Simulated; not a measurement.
Input:

Input:
```yaml
crystal:
  periodic: [false, false, false]
  atoms:
    - {symbol: Zn, position_ang: [-0.00000000, -0.00000000, -0.39802834]}
    - {symbol: F, position_ang: [0.00000000, 0.00000000, 1.32676115]}
basis:
  gaussian:
    orbitals: def2-SVPD
magnetization: {spin_polarized: true, initial_magnetization: 1}
correlation: {method: ccsd_t, electrons: outside_noble_gas}
```

### Question
Predict the final energy.

### Answer
-1877.42026 Eh (CCSD(T)/def2-SVPD). The basis has 57 functions.

This state (charge 0, doublet) is run at the relaxed geometry of the species with charge 1 and multiplicity 1.
